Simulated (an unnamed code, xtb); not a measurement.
# C3H7BrOSi2: which of two isomers lies lower

We compare X, `CC#C[Si@H](Br)O[SiH3]`, a singlet, with Y, `Br[C@@H]1CC12[SiH2]O[SiH2]2`, a singlet. Both are isolated molecules in the gas phase, relaxed with B3LYP-D3(BJ)/def2-SVP; each stands in its lowest conformer found.

Problem. Which of the two would you expect CCSD(T)/def2-SVP + ΔMP2/def2-TZVPP electronic energies to favour?

Solution. Structure X; the calculation gives E(Y) − E(X) = +145.3 kJ/mol.

Level by level:

```json
{"level": "GFN2-xTB", "geometry": "GFN2-xTB", "E(Y) − E(X) (kJ/mol)": "+150.9", "departure from the last row (kJ/mol)": "+5.6", "job, with rough time for the two": "optimisation"}
{"level": "HF/STO-3G", "geometry": "GFN2-xTB", "E(Y) − E(X) (kJ/mol)": "+75.2", "departure from the last row (kJ/mol)": "−70.0", "job, with rough time for the two": "single point, 0.6 s"}
{"level": "r2SCAN-D4/def2-SVP", "geometry": "GFN2-xTB", "E(Y) − E(X) (kJ/mol)": "+118.1", "departure from the last row (kJ/mol)": "−27.1", "job, with rough time for the two": "single point, 4.8 s"}
{"level": "B3LYP-D3(BJ)/def2-SVP", "geometry": "B3LYP-D3(BJ)/def2-SVP", "E(Y) − E(X) (kJ/mol)": "+138.3", "departure from the last row (kJ/mol)": "−7.0", "job, with rough time for the two": "optimisation, 2.4 min"}
{"level": "HF/def2-SVP", "geometry": "B3LYP-D3(BJ)/def2-SVP", "E(Y) − E(X) (kJ/mol)": "+195.0", "departure from the last row (kJ/mol)": "+49.8", "job, with rough time for the two": "part of the CCSD(T) run"}
{"level": "MP2/def2-SVP", "geometry": "B3LYP-D3(BJ)/def2-SVP", "E(Y) − E(X) (kJ/mol)": "+138.9", "departure from the last row (kJ/mol)": "−6.3", "job, with rough time for the two": "part of the CCSD(T) run"}
{"level": "CCSD(T)/def2-SVP", "geometry": "B3LYP-D3(BJ)/def2-SVP", "E(Y) − E(X) (kJ/mol)": "+142.2", "departure from the last row (kJ/mol)": "−3.1", "job, with rough time for the two": "single point"}
{"level": "CCSD(T)/def2-SVP + ΔMP2/def2-TZVPP", "geometry": "B3LYP-D3(BJ)/def2-SVP", "E(Y) − E(X) (kJ/mol)": "+145.3", "departure from the last row (kJ/mol)": "", "job, with rough time for the two": "single point, 1.9 min"}
```

As drawn, Y has 1 C–Br, 2 C–C, 1 C–Si in place of 1 C≡C, 1 Br–Si. Structure X has no ring, Y a 3-membered ring and a 4-membered ring.

The levels shown agree on the order. The largest departure from CCSD(T)/def2-SVP + ΔMP2/def2-TZVPP is that of HF/STO-3G, 70.0 kJ/mol. The last row adds to CCSD(T) the change of the MP2 difference between the two basis sets, here +3.1 kJ/mol.

With thermal terms from frequencies at re-optimised GFN2-xTB minima (ideal gas, soft modes damped towards free rotors, one conformer each, 298.15 K, 1 atm): the zero-point term adds +7.1 kJ/mol; ΔH is +144.9 and ΔG +165.9 kJ/mol.

The correlated steps freeze 23 core orbitals; the filled d shell of Br is correlated, in a basis made for valence electrons. Codes used: unnamed code, xtb 6.7.1; the last row on 4 threads of Arm Neoverse V1 on a shared host.

Wall time of the runs with 14 atoms in the input: unnamed code (10 runs), 0.28 s to 2.1 min each. They ran on 4 threads of Arm Neoverse V1. Each time covers all that its run computed. The machines were shared with other jobs. The unnamed code was a development build.
